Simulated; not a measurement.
Lv I, 116 electrons, occupied as [Rn] 5f14 6d10 7s1 7p4 6f1 (a chosen configuration; the ground configuration is not known). Calculated with a radial shooting solver on a logarithmic mesh with Libxc functionals: scalar-relativistic Kohn-Sham, PBE, spin-polarised, spherical densities, finite nucleus; open shells are filled with parallel spins first (spin-orbit coupling, left out, can overturn this in heavy ions); Fermi nuclear charge, rms radius 6.12 fm (estimated from 0.836 A^(1/3) + 0.57 fm).

Unscreened Slater integrals over Kohn-Sham orbitals (hartree). They are taken over the spin-up orbitals.

| integral | value |
|---|---|
| F0(6f,6f) | 0.056331 |
| F2(6f,6f) | 0.032477 |
| F4(6f,6f) | 0.022161 |
| F6(6f,6f) | 0.016601 |
| F0(6f,7p) | 0.069862 |
| F2(6f,7p) | 0.0047885 |
| G2(6f,7p) | 0.00096067 |
| G4(6f,7p) | 0.00062041 |
| F0(6f,7s) | 0.069979 |
| G3(6f,7s) | 0.00034088 |
| F0(6f,6d) | 0.070022 |
| F2(6f,6d) | 0.0014920 |
| F4(6f,6d) | 0.00024649 |
| G1(6f,6d) | 0.00026947 |
| G3(6f,6d) | 0.00015998 |
| G5(6f,6d) | 0.00011175 |
| F0(7p,7p) | 0.32939 |
| F2(7p,7p) | 0.18129 |
| F0(7p,7s) | 0.37617 |
| G1(7p,7s) | 0.18640 |
| F0(7p,6d) | 0.39891 |
| F2(7p,6d) | 0.14121 |
| G1(7p,6d) | 0.058697 |
| G3(7p,6d) | 0.048745 |
| F0(7s,7s) | 0.46817 |
| F0(7s,6d) | 0.52705 |
| G2(7s,6d) | 0.17578 |
| F0(6d,6d) | 0.64452 |
| F2(6d,6d) | 0.34718 |
| F4(6d,6d) | 0.23550 |

Derived for the open shells (J is the average intra-shell exchange parameter used in DFT+U). 7p: J = F2/5 = 0.03626 hartree. 6f: F4/F2 = 0.682, F6/F2 = 0.511, J = (286 F2 + 195 F4 + 250 F6)/6435 = 0.002760 hartree.

The calculation behind this took 0.68 s of wall time on one thread (processor not recorded).
